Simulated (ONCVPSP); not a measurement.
## Scattering properties, ONCV potential for Sn (Z = 50)

```
Element                 : tin (Sn)
Generator               : ONCVPSP 4.0.1
Type                    : optimised norm-conserving Vanderbilt (ONCV)
Functional              : PBE
Relativity              : scalar-relativistic
Frozen core             : [Kr] 4d10
Valence charge          : 4
Reference configuration : 5s1.5 5p2.5
Partial waves           : 5s: rc 1.95 bohr, ncon 4, nbas 8, qcut 3.1 1/bohr, 2 projectors, debl 2.7 Ha; 5p: rc 2.40 bohr, ncon 4, nbas 7, qcut 3.1 1/bohr, 3 projectors, debl 3.7 Ha
Local potential         : polynomial inside 1.85 bohr (lpopt 5, dvloc0 -1 Ha)
Core correction         : Teter function, fcfact 5.25, rcfact 1.7
```

The phase is arctan(r·R′/R) of the radial function R(r), unwrapped; energies in Ha, scanned from -2 to 5 Ha. A pole is an energy at which the radial function vanishes at the test radius. The pseudo phase is shifted by a multiple of π to meet the all-electron one at the reference energy, and phase errors are pseudo minus all-electron; the curves can meet again beyond the range given. Levels narrower than the energy grid can be missing from the lists of poles.

```json
{"channel": "s", "radius (bohr)": "1.98", "reference energy (Ha)": "-0.40", "poles, all-electron": "1.89", "poles, pseudo": "1.82, 1.93", "unbroken range about the reference energy with phases within 0.05 rad": "below 1.8", "phase error 1 Ha above the reference energy (rad)": "-0.001"}
{"channel": "p", "radius (bohr)": "2.43", "reference energy (Ha)": "-0.15", "poles, all-electron": "1.24", "poles, pseudo": "1.23", "unbroken range about the reference energy with phases within 0.05 rad": "the whole range", "phase error 1 Ha above the reference energy (rad)": "-0.001"}
```

Note: no bound ghost flagged; GHOST(+) flagged for s at 50.7 eV, p at 268.9 eV.

Phases in the s channel:

```json
{"E (Ha)": "-1.98", "all-electron": "1.071", "pseudo": "1.065"}
{"E (Ha)": "-1.62", "all-electron": "0.931", "pseudo": "0.924"}
{"E (Ha)": "-1.26", "all-electron": "0.668", "pseudo": "0.662"}
{"E (Ha)": "-0.90", "all-electron": "0.147", "pseudo": "0.143"}
{"E (Ha)": "-0.54", "all-electron": "-0.553", "pseudo": "-0.553"}
{"E (Ha)": "-0.18", "all-electron": "-1.003", "pseudo": "-1.004"}
{"E (Ha)": "0.18", "all-electron": "-1.230", "pseudo": "-1.231"}
{"E (Ha)": "0.54", "all-electron": "-1.357", "pseudo": "-1.358"}
{"E (Ha)": "0.90", "all-electron": "-1.438", "pseudo": "-1.440"}
{"E (Ha)": "1.26", "all-electron": "-1.496", "pseudo": "-1.498"}
{"E (Ha)": "1.62", "all-electron": "-1.541", "pseudo": "-1.544"}
{"E (Ha)": "1.98", "all-electron": "-1.580", "pseudo": "-4.720"}
{"E (Ha)": "2.34", "all-electron": "-1.615", "pseudo": "-4.757"}
{"E (Ha)": "2.70", "all-electron": "-1.650", "pseudo": "-4.791"}
{"E (Ha)": "3.06", "all-electron": "-1.688", "pseudo": "-4.828"}
{"E (Ha)": "3.42", "all-electron": "-1.732", "pseudo": "-4.870"}
{"E (Ha)": "3.78", "all-electron": "-1.789", "pseudo": "-4.924"}
{"E (Ha)": "4.14", "all-electron": "-1.873", "pseudo": "-5.002"}
{"E (Ha)": "4.50", "all-electron": "-2.014", "pseudo": "-5.130"}
{"E (Ha)": "4.86", "all-electron": "-2.308", "pseudo": "-5.390"}
```

The ONCVPSP run behind this took 3.9 s of wall time on one thread (processor not recorded).
